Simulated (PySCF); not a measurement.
Geometry:
```tsv
atom	x (Å)	y (Å)	z (Å)
Cu1	0.057	0.415	-0.653
S2	0.054	0.178	1.506
C3	1.381	-1.004	1.845
C4	-1.399	-0.838	1.864
H5	1.268	-1.908	1.231
H6	1.386	-1.260	2.914
H7	2.324	-0.505	1.585
H8	-1.402	-1.750	1.252
H9	-1.420	-1.091	2.934
H10	-2.279	-0.231	1.615
O11	0.069	0.464	-2.437
C12	-0.002	1.598	-3.205
H13	-0.952	2.174	-3.094
H14	0.065	1.347	-4.288
H15	0.816	2.336	-3.024
```

Geometry: PBE0-D3(BJ)/def2-SVP; GIAO absolute shieldings from PySCF, gas phase, non-relativistic, averaged over equivalent atoms.

At B3LYP/pcSseg-1 (pcSseg-2 on Cu) (210 basis functions, 36 s wall time on 1 thread of an Arm Neoverse V1, shared host):
```json
{"atoms": "Cu1", "σ (ppm)": "906.7"}
{"atoms": "S2", "σ (ppm)": "554.6"}
{"atoms": "C12", "σ (ppm)": "117.5"}
{"atoms": "C3/C4", "σ (ppm)": "153.4"}
{"atoms": "H13/H14/H15", "σ (ppm)": "27.29"}
{"atoms": "H5/H6/H7/H8/H9/H10", "σ (ppm)": "29.18"}
{"atoms": "O11", "σ (ppm)": "315.3"}
```

Q: Estimate the result of repeating the calculation with PBE0/pcSseg-1 (pcSseg-2 on Cu).

A: 
| atoms | σ at PBE0/pcSseg-1 (pcSseg-2 on Cu) | change |
| --- | --- | --- |
| Cu1 | 946.3 | +39.6 |
| S2 | 588.5 | +33.9 |
| C12 | 124.1 | +6.6 |
| C3/C4 | 159.7 | +6.3 |
| H13/H14/H15 | 27.26 | -0.03 |
| H5/H6/H7/H8/H9/H10 | 29.07 | -0.11 |
| O11 | 329.6 | +14.3 |

The largest change is at Cu1 (Cu bonded to O, S). Cost: 210 basis functions, 54 s wall time on 1 thread of an Arm Neoverse V1, shared host.
